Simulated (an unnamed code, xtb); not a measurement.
One start relaxed at several levels (xtb for GFN2-xTB, else the unnamed code in def2-TZVP; the unnamed code runs restricted): Se2Zn2, start arrangement: tetrahedron, atoms in the order Zn-Se-Zn-Se.

```xyz
4

Zn     0.4440     0.9411     0.9906
Se    -0.2201     0.6908    -1.2522
Zn    -1.2349    -0.6122     0.4405
Se     1.0109    -1.0197    -0.1789
```
Charge 0, spin multiplicity 1.

The start has about Cs symmetry, which a relaxation tends to keep; saddle points are then followed down their imaginary modes, and whether a run stops on one can hang on numerical noise. Bonds are judged by distance (1.2 times the sum of covalent radii, 1.32 for bridging hydrogen, 1.5 where pieces are held stiffly; atoms across a flat four-ring of two O, N, S or halogen bridges, and doubly bridged s-block atoms, are not joined).

```
level             first stationary point  lowering from it (kcal/mol)                                                                                     final structure  point group  Se–Se bonds (Å)  Se–Zn bonds (Å)  Zn–Zn bonds (Å)  lowest mode (cm⁻¹)  rough cost (core-s, shared machine)
----------  ----------------------------  ---------------------------  --------------------------------------------------------------------------------------------------  -----------  ---------------  ---------------  ---------------  ------------------  -----------------------------------
GFN2-xTB                         minimum                          0.0  three-dimensional, 4 bonds (2 Se with 2 neighbours, 1 Zn with 1 neighbour, 1 Zn with 3 neighbours)           Cs            2.523   2.354 to 2.355            2.517                  31                                    -
PBE-D3(BJ)  first-order saddle, 68i cm⁻¹                         22.8                                                                                                 [?]          [?]              [?]              [?]              [?]                  46                                  300
```

Task: Estimate the withheld PBE-D3(BJ) entries.

Result: 
- PBE-D3(BJ), final structure: planar, 4 bonds (2 Se with 2 neighbours, 2 Zn with 2 neighbours)
- PBE-D3(BJ), point group: C2v
- PBE-D3(BJ), Se–Se bonds (Å): 2.367
- PBE-D3(BJ), Se–Zn bonds (Å): 2.428
- PBE-D3(BJ), Zn–Zn bonds (Å): 2.439

The multiplicity was held at 1; other spin states were not compared, and one may lie lower.
GFN2-xTB: Another start of this set ends 24.5 kcal/mol lower at this level (planar, 5 bonds (2 Se with 2 neighbours, 2 Zn with 3 neighbours); D2h).
PBE-D3(BJ): Another start of this set ends 24.6 kcal/mol lower at this level (planar, 5 bonds (2 Se with 2 neighbours, 2 Zn with 3 neighbours); D2h).
